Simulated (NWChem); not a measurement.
```json
[
 {"": "A", "SMILES": "C(N)[SiH2]F", "formula": "CH6FNSi", "geometry optimised at": "B3LYP/6-31G* (spherical d)"},
 {"": "B", "SMILES": "C=CC[SiH3]", "formula": "C3H8Si", "geometry optimised at": "PBE0/def2-SVP"},
 {"": "C", "SMILES": "N[SiH2]CF", "formula": "CH6FNSi", "geometry optimised at": "B3LYP/6-31G* (spherical d)"},
 {"": "D", "SMILES": "[SiH3]C1CC1", "formula": "C3H8Si", "geometry optimised at": "PBE0/def2-SVP"}
]
```

Problem. Rank by dipole moment, lowest first, as NWChem gives it at PBE/def2-TZVP. Flexible species stand in one conformer each, which need not be the lowest.

Solution. B (0.59 D), D (0.99 D), A (1.31 D), C (2.89 D)
